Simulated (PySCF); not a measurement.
CH5FO3Si, SMILES CO[Si](O)(F)O.

Geometry optimised at r2SCAN-D4/def2-SVP. This is a generated structure with no PubChem entry under its InChIKey; it may be hypothetical. One conformer was computed; it need not be the lowest.

Vertical ionisation energy (IE) and electron affinity (EA) in eV. Rows of orbital energies are one-electron estimates. Where ΔSCF, EOM or ADC give a negative EA the extra electron is unbound and the value depends on the basis.

```
level                                           IE     EA
--------------------------------------------  ----  -----
−ε(HOMO), −ε(LUMO), r2SCAN/def2-TZVP (PySCF)  7.37  -0.20
−ε(HOMO), −ε(LUMO), PBE/def2-TZVP (PySCF)     7.01   0.48
```
